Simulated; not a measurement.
Results of a calculation; reference values are marked as such.
All-electron atom: Fr LXXVII in [Ne] 3s1. Code: a radial shooting solver on a logarithmic mesh with Libxc functionals. Model: non-relativistic Kohn-Sham, PBE, spin-polarised, spherical densities, point nucleus; open shells are filled with parallel spins first (spin-orbit coupling, left out, can overturn this in heavy ions); relativity is left out, which matters for an element this heavy.

Normalised radial functions P(r) = r R(r), r in bohr:

r,2s up
0.0005785,0.3012
0.000647,0.3349
0.0007179,0.3693
0.000803,0.4099
0.000891,0.4513
0.0009966,0.5001
0.001106,0.5496
0.001237,0.6075
0.001373,0.6660
0.001535,0.7341
0.001703,0.8023
0.001905,0.8811
0.002114,0.9593
0.002365,1.0487
0.002624,1.1362
0.002935,1.2347
0.003256,1.3295
0.003642,1.4338
0.004042,1.5316
0.004521,1.6357
0.005016,1.7291
0.00561,1.8229
0.006275,1.9059
0.006963,1.9691
0.007788,2.0170
0.008642,2.0374
0.009666,2.0268
0.01073,1.9804
0.012,1.8836
0.01331,1.7440
0.01489,1.5333
0.01652,1.2768
0.01848,0.9319
0.0205,0.5475
0.02293,0.0680
0.02545,-0.4306
0.02846,-1.0110
0.03158,-1.5722
0.03533,-2.1750
0.0392,-2.7051
0.04384,-3.2103
0.04865,-3.5871
0.05441,-3.8623
0.06086,-3.9777
0.06753,-3.9307
0.07554,-3.7172
0.08382,-3.3855
0.09375,-2.9191
0.104,-2.4261
0.1164,-1.8808
0.1291,-1.4039
0.1444,-0.9590
0.1602,-0.6291
0.1792,-0.3686
0.1989,-0.2065
0.2224,-0.1002
0.2468,-0.0462
0.2761,-0.0178
0.3063,-0.0065
0.3426,-0.0019
0.3802,-0.0005
0.4252,-0.0001
0.4718,0.0000
0.5278,0.0000

2s up: eigenvalue -22041 eV, 1 radial node at r = 0.0233 bohr, <r> = 0.0718 bohr, 90 % of the charge inside 0.110 bohr.

Time and hardware: the run behind this took 0.07 s of wall time on one thread (processor not recorded).
